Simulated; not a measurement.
A set of 12 reactions (redistribution), with CCSD(T)/CBS values in kJ/mol:

```json
{"reaction": "`COB(C)[SeH]` + `CO[SiH](N)Br` → `COB(C)OC` + `N[SiH]([SeH])Br`", "ΔE": "-18.5"}
{"reaction": "`NPB[SiH3]` + `FC([SiH3])[TeH]` → `NP[TeH]` + `FC([SiH3])B[SiH3]`", "ΔE": "-51.1"}
{"reaction": "`B[SiH2]/C=C/O` + `[NH2][SnH2][OH]` → `[BH2][SnH2][NH2]` + `O/C=C/[SiH2]O`", "ΔE": "-87.5"}
{"reaction": "`[CH3][Ge][O][SiH3]` + `SBS` → `[CH3][GeH]` + `[SiH3]OB(S)S`", "ΔE": "4.5"}
{"reaction": "`FBF` + `C[SiH2]OP` → `FB(F)OP` + `C[SiH3]`", "ΔE": "-15.7"}
{"reaction": "`[NH2][Mo](=[O])(=[O])[F]` + `[CH3][Zr]([Cl])([Cl])[Cl]` → `[CH3][Mo](=[O])(=[O])[F]` + `[NH2][Zr]([Cl])([Cl])[Cl]`", "ΔE": "-32.3"}
{"reaction": "`[OH][Ti]([OH])([F])[Cl]` + `[OH][In]([OH])[Cl]` → `[OH][Ti]([OH])([Cl])[Cl]` + `[OH][In]([OH])[F]`", "ΔE": "72.0"}
{"reaction": "`[OH][GeH2][SH]` + `FB[SeH]` → `[OH][GeH]([SH])[SeH]` + `BF`", "ΔE": "8.5"}
{"reaction": "`C[B](C)[SnH3]` + `COBO` → `OB[O][SnH3]` + `CB(C)C`", "ΔE": "-138.3"}
{"reaction": "`N[SiH](F)F` + `CN[SiH](N)[SiH3]` → `CN[Si](N)(F)F` + `N[SiH2][SiH3]`", "ΔE": "-19.7"}
{"reaction": "`CO[SiH]([SiH3])Cl` + `C[S][GeH2][OH]` → `CO[Si](O)([SiH3])Cl` + `C[S][GeH3]`", "ΔE": "-84.2"}
{"reaction": "`[SiH3]N([SiH2]Cl)[SiH2]Cl` + `BN(C)[SiH3]` → `CN([SiH3])[SiH2]Cl` + `BN([SiH3])[SiH2]Cl`", "ΔE": "15.0"}
```

Calculated with an electronic-structure code (gas phase, PBE0-D4/def2-TZVP geometries, no zero-point term in ΔE). CCSD(T)/CBS adds triple-zeta CCSD(T) − MP2 to the extrapolated MP2 energy (def2 sets, frozen cores). This one scheme is used for every species. Double bonds are as drawn, so ΔE can hold a change between cis and trans. DFT in def2-TZVPP. B3LYP here is the variant with VWN-RPA as its local correlation; programs differ in this. def2 core potentials past Kr. For Br, Ge, In, Mo, Se, Sn, Te, Ti, Zr outer-core shells are correlated without core-valence functions, which leaves a few kJ/mol of doubt a bond. Scalar relativity is left out up to krypton. Each species was taken in one conformer, which may not be the lowest.

Problem. Give the mean, mean absolute and largest difference (level minus CCSD(T)/CBS, kJ/mol) for: PBE-D4, r2SCAN-D4, B3LYP-D4, ωB97X-V, ωB97M-V, r2SCAN, PBE0, MP2/def2-TZVPP, SCS-MP2/def2-TZVPP, CCSD/def2-TZVPP, MP2/def2-QZVPP, HF/CBS(def2), MP2/CBS(def2), CCSD/CBS(def2). (Best estimate.)

Solution. Computed: 
```
             level   mean  mean absolute  largest
            PBE-D4    4.3            8.7     40.1
         r2SCAN-D4    1.8            5.7     23.8
          B3LYP-D4   -1.4            3.9     -9.7
           ωB97X-V    0.1            3.2     11.0
           ωB97M-V   -1.2            3.9    -13.2
            r2SCAN    1.9            5.8     23.4
              PBE0    1.6            7.4     21.3
    MP2/def2-TZVPP    1.2            2.4      7.8
SCS-MP2/def2-TZVPP   -0.2            2.7    -10.1
   CCSD/def2-TZVPP   -1.6            4.6    -18.4
    MP2/def2-QZVPP    1.2            3.6     10.5
      HF/CBS(def2)  -10.0           13.2    -78.2
     MP2/CBS(def2)    1.2            4.2     11.9
    CCSD/CBS(def2)   -1.7            2.8    -14.2
```

The largest T1 diagnostic in the set is 0.025, for `[CH3][Mo](=[O])(=[O])[F]` (customary mark 0.02).

CCSD(T)/CBS is a level of theory with its own doubt, and the functionals carry their triple-zeta basis error, so these figures describe this set and don't rank the functionals.

Wall-clock times of runs on species here (4 to 15 atoms): PBE-D4/def2-TZVPP single point (48 runs), 0.4 to 13 s each on 2 to 4 threads, plus one NVIDIA H100 GPU for 4 of the runs; B3LYP-D4/def2-TZVPP single point (48 runs), 0.45 to 27 s each on 2 to 4 threads, plus one NVIDIA H100 GPU for 4 of the runs; wB97X-V/def2-TZVPP single point (48 runs), 0.95 to 26 s each on 2 to 4 threads, plus one NVIDIA H100 GPU for 4 of the runs; CCSD(T)/def2-QZVPP single point (6 runs), 4.8 to 46 s each on 2 threads, plus one NVIDIA H100 GPU for 4 of the runs; PBE0-D4/def2-TZVP relaxation (48 runs), 1.9 s to 5.6 min each on 2 to 4 threads, plus one NVIDIA H100 GPU for 6 of the runs; PBE0-D4/def2-TZVP vibrational analysis (31 runs), 2.1 s to 7.9 min each on 2 to 4 threads. They ran on various AMD EPYC, Arm Neoverse and Intel Xeon processors (where recorded). Some hosts and some GPUs were shared with other jobs. The program was a development build.
